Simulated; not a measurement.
Values are calculated unless marked as measured or tabulated.
Np2+, configuration [Hg] 5f5.5 6p5.5 (fractional occupations, a model configuration). Level of theory: scalar-relativistic Kohn-Sham, PBE, spin-polarised, spherical densities, point nucleus; open shells are filled with parallel spins first (spin-orbit coupling, left out, can overturn this in heavy ions) (a radial shooting solver on a logarithmic mesh with Libxc functionals).

Radial electron density D(r) = 4 pi r^2 rho(r):

r (bohr)  D(r) (e/bohr)   spin D(r)
0.002041          55.22   -0.000151
0.002358          64.21   -0.000164
0.002745          74.53   -0.000170
0.00317           84.90   -0.000164
0.00369           96.11   -0.000137
0.004262          106.5  -0.0000811
0.004922          116.2   0.0000201
0.00573           124.8    0.000198
0.006617          130.9    0.000461
0.007703          134.4    0.000876
0.008897          134.6     0.00144
0.01036           131.8     0.00226
0.01196           127.1     0.00328
0.01381           122.0     0.00454
0.01608           118.4     0.00610
0.01857           119.1     0.00766
0.02162           126.1     0.00911
0.02497           138.7     0.00991
0.02907           156.2     0.00960
0.03357           172.1     0.00773
0.03877           182.1     0.00423
0.04514           181.7   -0.000479
0.05213           171.2    -0.00376
0.06068           155.5    -0.00162
0.07008           145.7      0.0117
0.08159           148.3      0.0458
0.09422           161.7       0.105
0.1088            174.8       0.199
0.1267            173.6       0.341
0.1463            153.9       0.518
0.1703            125.3       0.734
0.1967            109.4       0.920
0.229             113.1        1.01
0.2645            125.1       0.922
0.3054            126.1       0.638
0.3556            106.4       0.243
0.4106            77.63     0.00195
0.478             53.56       0.134
0.5521            43.47       0.730
0.6427            40.57        1.76
0.7422            37.12        2.84
0.8572            30.44        3.76
0.9979            22.48        4.32
1.152             16.75        4.38
1.342             12.90        3.99
1.549             10.19        3.30
1.804             7.438        2.41
2.083             4.907        1.60
2.406             2.814       0.949
2.801             1.331       0.487
3.235            0.5629       0.235
3.766            0.1946      0.0989
4.349           0.06193      0.0391
5.063           0.01605      0.0124
5.847          0.003848     0.00339

D(r) has 4 maxima, at r = 0.00835, 0.0417, 0.117, 0.286 bohr, and minima at 0.0170, 0.0735, 0.206 bohr, inside which lie 1.84, 10.82, 30.23 electrons.

Time and hardware: the calculation behind this took 0.48 s of wall time on one thread of Arm Neoverse N1. The host was shared with other jobs, which can slow a run.
